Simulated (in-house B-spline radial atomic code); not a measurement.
**The actinide contraction in the 3+ ions**

Computed with an all-electron radial atomic-structure program (B-spline basis): non-relativistic Hartree-Fock (point nucleus) and Dirac-Hartree-Fock (finite nucleus), averages of the listed configurations; Dirac values are occupation-weighted means over j unless j is named.

```json
{"ion": "Ac3+", "configuration": "[Xe] 4f14 5d10 6s2 6p6", "<r>(6p) NR": "1.992", "<r>(6p) Dirac": "1.921", "<r>(5f) Dirac": "-"}
{"ion": "Th3+", "configuration": "[Rn] 5f1", "<r>(6p) NR": "1.948", "<r>(6p) Dirac": "1.867", "<r>(5f) Dirac": "1.563"}
{"ion": "Pa3+", "configuration": "[Rn] 5f2", "<r>(6p) NR": "1.908", "<r>(6p) Dirac": "1.821", "<r>(5f) Dirac": "1.47"}
{"ion": "U3+", "configuration": "[Rn] 5f3", "<r>(6p) NR": "?", "<r>(6p) Dirac": "?", "<r>(5f) Dirac": "?"}
{"ion": "Np3+", "configuration": "[Rn] 5f4", "<r>(6p) NR": "1.839", "<r>(6p) Dirac": "1.741", "<r>(5f) Dirac": "1.331"}
{"ion": "Pu3+", "configuration": "[Rn] 5f5", "<r>(6p) NR": "1.809", "<r>(6p) Dirac": "1.706", "<r>(5f) Dirac": "1.277"}
{"ion": "Am3+", "configuration": "[Rn] 5f6", "<r>(6p) NR": "?", "<r>(6p) Dirac": "?", "<r>(5f) Dirac": "?"}
{"ion": "Cm3+", "configuration": "[Rn] 5f7", "<r>(6p) NR": "1.755", "<r>(6p) Dirac": "1.644", "<r>(5f) Dirac": "1.186"}
{"ion": "Bk3+", "configuration": "[Rn] 5f8", "<r>(6p) NR": "1.73", "<r>(6p) Dirac": "1.615", "<r>(5f) Dirac": "1.147"}
{"ion": "Cf3+", "configuration": "[Rn] 5f9", "<r>(6p) NR": "1.706", "<r>(6p) Dirac": "1.588", "<r>(5f) Dirac": "1.112"}
{"ion": "Es3+", "configuration": "[Rn] 5f10", "<r>(6p) NR": "1.684", "<r>(6p) Dirac": "1.563", "<r>(5f) Dirac": "1.08"}
{"ion": "Fm3+", "configuration": "[Rn] 5f11", "<r>(6p) NR": "1.663", "<r>(6p) Dirac": "1.538", "<r>(5f) Dirac": "1.05"}
{"ion": "Md3+", "configuration": "[Rn] 5f12", "<r>(6p) NR": "1.643", "<r>(6p) Dirac": "1.515", "<r>(5f) Dirac": "1.023"}
{"ion": "No3+", "configuration": "[Rn] 5f13", "<r>(6p) NR": "1.624", "<r>(6p) Dirac": "1.492", "<r>(5f) Dirac": "0.9972"}
{"ion": "Lr3+", "configuration": "[Rn] 5f14", "<r>(6p) NR": "1.606", "<r>(6p) Dirac": "1.47", "<r>(5f) Dirac": "0.9735"}
```

Radii in bohr.

**Question.** What are the radii for Am3+?

**Answer.** 6p: 1.781 bohr without and 1.674 bohr with relativity; 5f: 1.229 bohr.

**Question.** What are the radii for U3+?

**Answer.** 6p: 1.872 bohr without and 1.779 bohr with relativity; 5f: 1.395 bohr.

**Question.** How large is the contraction, and how much of it is relativistic?

**Answer.** From Ac3+ to Lr3+ the 6p radius shrinks by 0.386 bohr without relativity and 0.450 bohr with it, so relativity accounts for 14 % of the total. The main cause is that each added 5f electron screens the added nuclear charge incompletely.

Time and hardware: 30 timed runs behind this took 0.1 to 2.4 s of wall time each (median 0.77 s), on one thread (processor not recorded).
